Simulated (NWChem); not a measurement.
# AlH5SO2; SMILES of its parts S.[OH][AlH][OH]

```xyz
9

Al     0.0003    -0.7155     0.3361
H      0.0219    -0.5481     1.9141
O      1.2791    -1.4803    -0.5139
H      2.1335    -1.6846    -0.1323
O     -1.5258    -0.7497    -0.4902
H     -1.7435    -1.4516    -1.1070
S      0.0885     1.8221    -0.3315
H     -1.0280     1.3308    -0.9335
H     -0.5973     2.2170     0.7642
```
Atoms are numbered in this order, from 1.

Level: PBE0/def2-SVP (NWChem), optimised geometry, unscaled harmonic frequencies. 

### Question
List the harmonic frequencies with IR intensities, and the thermochemistry.

### Answer
| frequency (cm⁻¹) | IR intensity (km/mol) |
|---|---|
| 103 | 21.9 |
| 119 | 24.6 |
| 171 | 12.5 |
| 184 | 31.0 |
| 227 | 64.5 |
| 273 | 28.2 |
| 286 | 80.9 |
| 398 | 131.5 |
| 447 | 68.8 |
| 548 | 168.2 |
| 602 | 207.9 |
| 642 | 175.9 |
| 704 | 123.7 |
| 769 | 93.1 |
| 893 | 172.3 |
| 1194 | 0.2 |
| 1939 | 204.3 |
| 2632 | 70.2 |
| 2724 | 7.3 |
| 3967 | 85.2 |
| 3990 | 82.3 |

| Property | Result |
|---|---|
| zero-point energy | 32.6 kcal/mol |
| thermal correction to the enthalpy at 298.15 K (with zero-point energy) | 38.3 kcal/mol |
| heat capacity Cv | 27.0 cal/(mol K) |
| entropy at 298.15 K and 1 atm (symmetry number 1) | 86.4 cal/(mol K) |
| dipole moment | 1.55 D |

Rigid rotor and harmonic oscillator.
